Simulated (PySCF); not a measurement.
Identify the unknown among the candidates.

All candidates are C5H9F3Ge.

| technique | computed result |
| --- | --- |
| UV, strongest line | among the 10 lowest singlet transitions: S10 at 8.48 eV (146 nm, f = 0.132) [TDDFT B3LYP/def2-SVPD] |
| Rotational structure | rotational constants A, B, C: 2.581, 0.591, 0.537 GHz [PBE0-D3(BJ)/def2-SVP] |
| XPS | C1s 290.3, C1s 290.4, C1s 290.9, C1s 291.4, C1s 297.8, F1s 693.7 (×3) eV [ΔSCF SCAN, pcX-2 on the ionised atom, pcseg-1 elsewhere, spin-free X2C] |
| UV, first state | lowest singlet excitation: 7.22 eV (172 nm, f = 0.003) [TDDFT B3LYP/def2-SVPD] |
| Polarisability | 90.1 au [B3LYP/def2-SVPD] |
| 13C NMR | chemical shifts (computed TMS as zero) by class: 138.6 (1 C), 50.8 (1 C), 32.6 (1 C), 12.3 (1 C), 12.1 (1 C) ppm [GIAO PBE/pcSseg-1] |
| Triplet | lowest triplet excitation (Tamm–Dancoff): 6.88 eV [TDA B3LYP/def2-SVPD] |
| Dipole | 2.25 D [B3LYP/def2-SVPD] |
| Valence photoelectron | vertical ionisation energy: 10.23 eV [ΔSCF B3LYP/def2-SVPD] |

The electronic properties come from PySCF, for the isolated species, density fitting. Levels stand in brackets. The structure is a single PBE0-D3(BJ)/def2-SVP conformer in the gas phase; no vibrational or solvent corrections. The calculation (core ionisation apart) is non-relativistic and has no spin–orbit coupling, an omission that weighs most on germanium. NMR values are class means; diastereotopic atoms form classes of their own.

Problem. Which candidate is it?
A. `FC(F)(F)CC1[CH2][GeH2][CH2]1`
B. `FC(F)(F)[C@@H]1CC[CH2][GeH2]1`
C. `FC(F)(F)[C@@H]1C[CH2][GeH2][CH2]1`

Solution. C. It is `FC(F)(F)[C@@H]1C[CH2][GeH2][CH2]1`. Numbering: `[F:1][C:2]([F:3])([F:4])[C@@H:5]1[CH2:6][CH2:7][GeH2:8][CH2:9]1`. 5 carbons fall into 5 classes; from least to most shielded: CF3 carbon [C2] (138.6 ppm), sp3 CH carbon [C5] (50.8 ppm), ring CH2 carbon [C6] (32.6 ppm), ring sp3 carbon bound to germanium [C7] (12.3 ppm), ring sp3 carbon bound to germanium [C9] (12.1 ppm). The core levels belong to: C1s 290.3 eV, sp3 carbon bound to germanium [C7]; C1s 290.4 eV, sp3 carbon bound to germanium [C9]; C1s 290.9 eV, ring CH2 carbon [C6]; C1s 291.4 eV, sp3 CH carbon [C5]; C1s 297.8 eV, CF3 carbon [C2]; F1s 693.7 eV, fluorine of a CF3 group [F1/F3/F4]. One atom of each topological class was ionised and stands for its class. No core level of Ge was computed. The first electron is taken from the HOMO, whose largest Löwdin shares are 0.30 on an sp3 carbon bound to germanium, 0.23 on the germanium bonded to 2 C and 2 H, 0.20 on an sp3 carbon bound to germanium and 0.05 on the ring CH2 carbon. The optimised geometry has point group C1 and is an asymmetric top. NMR values of atoms bound to Ge lack the spin–orbit term that these neighbours bring.

The others, at the same levels:
- `FC(F)(F)CC1[CH2][GeH2][CH2]1` fails: it has 4 carbon classes against 5; its computed 13C shifts are 136.3 (1 C), 48.2 (1 C), 35.9 (1 C), 25.7 (2 C) ppm, core binding energies are C1s 290.1 (×2), C1s 291.0, C1s 291.4, C1s 298.0, F1s 693.7 (×3) eV and lowest singlet excitation is 6.92 eV (179 nm, f = 0.017) (against 7.22 eV).
- `FC(F)(F)[C@@H]1CC[CH2][GeH2]1` fails: its computed 13C shifts are 140.3 (1 C), 35.5 (1 C), 33.5 (1 C), 31.0 (1 C), 13.3 (1 C) ppm, core binding energies are C1s 290.3, C1s 290.7, C1s 290.8, C1s 290.9, C1s 297.8, F1s 693.5 (×3) eV and strongest line among the 10 lowest singlet transitions is S6 at 8.16 eV (152 nm, f = 0.135) (against S10 at 8.48 eV).

Each candidate is one conformer, not necessarily the lowest. Dipoles, sizes and rotational constants follow the conformer. The torsions of the flexible species, by atom-mapped SMILES:
- `[F:1][C:2]([F:3])([F:4])[CH2:5][CH:6]1[CH2:7][GeH2:8][CH2:9]1`: F1–C2–C5–C6 -63°, C2–C5–C6–C7 68°

The conformers of `FC(F)(F)[C@@H]1C[CH2][GeH2][CH2]1` and `FC(F)(F)[C@@H]1CC[CH2][GeH2]1` aren't listed.

Cost: 10 timed runs behind this (inputs of 18 atoms) took 49 s to 14 min of wall time each (median 2.7 min), on one thread of various Arm Neoverse processors. Among them: PBE/pcSseg-1 NMR shielding (3 runs), 49 to 93 s each; PBE0-D3(BJ)/def2-SVP geometry optimisation, 3.7 min; TDDFT B3LYP/def2-SVPD (3 runs), 7.7 to 14 min each. This isn't a like-for-like benchmark. The hosts were shared with other jobs, which can slow a run.
